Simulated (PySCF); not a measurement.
C4H8O2. Atoms are numbered in the order given.

```xyz
14

O      1.8981    -0.2402     0.8750
C      1.1931    -0.1377    -0.3462
C     -0.2809     0.1280    -0.1217
O     -0.5059     1.2408     0.7064
C     -1.2665    -1.0069    -0.0567
C     -1.2508    -0.0624    -1.2431
H      1.9100     0.6467     1.2591
H      1.6083     0.6687    -0.9837
H      1.3291    -1.0883    -0.8849
H     -0.4305     0.9298     1.6190
H     -0.8965    -2.0274    -0.1903
H     -2.0956    -0.9060     0.6492
H     -2.0557     0.6734    -1.3101
H     -0.8752    -0.4290    -2.2032
```
Charge 0, spin multiplicity 1.

Coordinates come from a B3LYP-D3(BJ)/def2-SVP optimisation. The values are those of a single conformer.

These are HF/def2-TZVP in PySCF values and carry that method's errors.

ESP charges are fitted to the potential on shells at 1.4 to 2.0 van der Waals radii. Atomic charges (e):

```tsv
atom	meta-Löwdin	Mulliken	ESP fit	IAO
O1	…	-0.55	-0.64	-0.60
C2	0.07	0.06	-0.03	0.02
C3	…	0.28	0.42	0.23
O4	-0.57	-0.56	-0.64	-0.59
C5	-0.23	-0.29	-0.44	-0.28
C6	-0.22	-0.24	-0.33	-0.27
H7	0.34	0.33	0.42	0.36
H8	…	0.09	0.06	0.10
H9	…	0.09	0.14	0.12
H10	…	0.34	0.40	0.36
H11	0.11	0.11	0.17	0.13
H12	0.11	0.12	0.17	0.14
H13	0.12	0.12	0.18	0.15
H14	0.10	0.12	0.11	0.13
```

Question: Complete the blanks. (The exact figures need the calculation; the answer reports its results.)

Answer: 
- O1, meta-Löwdin: -0.58
- C3, meta-Löwdin: 0.24
- H8, meta-Löwdin: 0.08
- H9, meta-Löwdin: 0.10
- H10, meta-Löwdin: 0.34

Computed Mayer and Wiberg (Löwdin basis) orders of the bonds:
| bond | Mayer | Wiberg |
|---|---|---|
| O1–C2 | 0.92 | 1.55 |
| C2–C3 | 0.98 | 1.16 |
| C3–O4 | 0.94 | 1.50 |
| C3–C5 | 0.95 | 1.19 |
| C3–C6 | 0.93 | 1.20 |
| C5–C6 | 0.99 | 1.25 |
| O1–H7 | 0.89 | 1.02 |
| C2–H8 | 0.99 | 0.88 |
| C2–H9 | 0.97 | 0.87 |
| O4–H10 | 0.88 | 1.01 |
| C5–H11 | 0.97 | 0.88 |
| C5–H12 | 0.97 | 0.88 |
| C6–H13 | 0.97 | 0.87 |
| C6–H14 | 0.98 | 0.88 |
